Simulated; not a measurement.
The numbers below are computed, except where a source is named.
Exchange energies: the exact (Fock) value of the Kohn-Sham orbitals and density-functional approximations, as 100 (|E| - |E exact|)/|E exact|, negative where the magnitude is too small. Species: Mn2+ [Ar] 3d5; Am [Rn] 5f7 7s2. Code: a radial shooting solver on a logarithmic mesh with Libxc functionals. Model: non-relativistic Kohn-Sham, r2SCAN, spin-polarised, spherical densities, point nucleus; meta-GGA in the generalised Kohn-Sham scheme. Every spin shell is full or empty, so the densities are truly spherical. Functionals are evaluated on that one density, not self-consistently.

| functional | Mn2+ | Am |
|---|---|---|
| exact (hartree) | -50.6779 | -454.834 |
| LDA | -6.57 | -3.52 |
| PBE | -0.42 | -0.34 |
| RPBE | -0.03 | -0.23 |
| PW91 | +0.01 | +0.04 |
| PW86 | +0.32 | -0.45 |
| OPTX | +0.54 | +2.09 |
| WC | -1.18 | -0.58 |
| AM05 | -5.88 | -3.36 |
| SOGGA | -2.94 | -1.69 |
| B86b | +0.13 | -0.02 |
| G96 | +0.29 | +0.47 |
| EV93 | +0.57 | -0.55 |
| APBE | +0.56 | +0.21 |
| revTPSS | -0.60 | -0.89 |
| MS2 | -0.14 | -0.67 |

Timing: of two timed runs behind this, the shorter took 0.13 s of wall time and the longer 0.83 s, on one thread (processor not recorded).
